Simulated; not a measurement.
Tl IV, configuration [Kr] 4d10 4f14 5s2 5p5.5 5d10 6s0.5 (fractional occupations, a model configuration). All-electron calculation, scalar-relativistic Kohn-Sham, PBE, spin-unpolarised, spherical densities, point nucleus. Program: a radial shooting solver on a logarithmic mesh with Libxc functionals.

Unscreened Slater integrals over Kohn-Sham orbitals (hartree). Empty in this configuration: 6p.

\begin{tabular}{lr}
integral & value \\ \hline
F0(6s,6s) & 0.41790 \\
F0(6s,5d) & 0.48946 \\
G2(6s,5d) & 0.10941 \\
F0(6s,5p) & 0.51216 \\
G1(6s,5p) & 0.041711 \\
F0(6s,4f) & 0.54718 \\
G3(6s,4f) & 0.016705 \\
F0(6s,6p) & 0.37066 \\
G1(6s,6p) & 0.23262 \\
F0(5d,5d) & 0.68355 \\
F2(5d,5d) & 0.35789 \\
F4(5d,5d) & 0.23879 \\
F0(5d,5p) & 0.76715 \\
F2(5d,5p) & 0.38632 \\
G1(5d,5p) & 0.46927 \\
G3(5d,5p) & 0.29190 \\
F0(5d,4f) & 0.88063 \\
F2(5d,4f) & 0.21151 \\
F4(5d,4f) & 0.099028 \\
G1(5d,4f) & 0.065092 \\
G3(5d,4f) & 0.063610 \\
G5(5d,4f) & 0.051582 \\
F0(5d,6p) & 0.41191 \\
F2(5d,6p) & 0.13884 \\
G1(5d,6p) & 0.057158 \\
G3(5d,6p) & 0.048639 \\
F0(5p,5p) & 0.89758 \\
F2(5p,5p) & 0.48443 \\
F0(5p,4f) & 1.1072 \\
F2(5p,4f) & 0.34244 \\
G2(5p,4f) & 0.12299 \\
G4(5p,4f) & 0.10626 \\
F0(5p,6p) & 0.42554 \\
F2(5p,6p) & 0.10565 \\
G0(5p,6p) & 0.018850 \\
G2(5p,6p) & 0.025632 \\
F0(4f,4f) & 1.9538 \\
F2(4f,4f) & 0.97909 \\
F4(4f,4f) & 0.62547 \\
F6(4f,4f) & 0.45332 \\
F0(4f,6p) & 0.44806 \\
F2(4f,6p) & 0.048753 \\
G2(4f,6p) & 0.011294 \\
G4(4f,6p) & 0.010618 \\
F0(6p,6p) & 0.33948 \\
F2(6p,6p) & 0.18707 \\
\end{tabular}

Derived for the open shells (J is the average intra-shell exchange parameter used in DFT+U). 5p: J = F2/5 = 0.09689 hartree.

Run time: the calculation behind this took 0.17 s on one thread (processor not recorded).
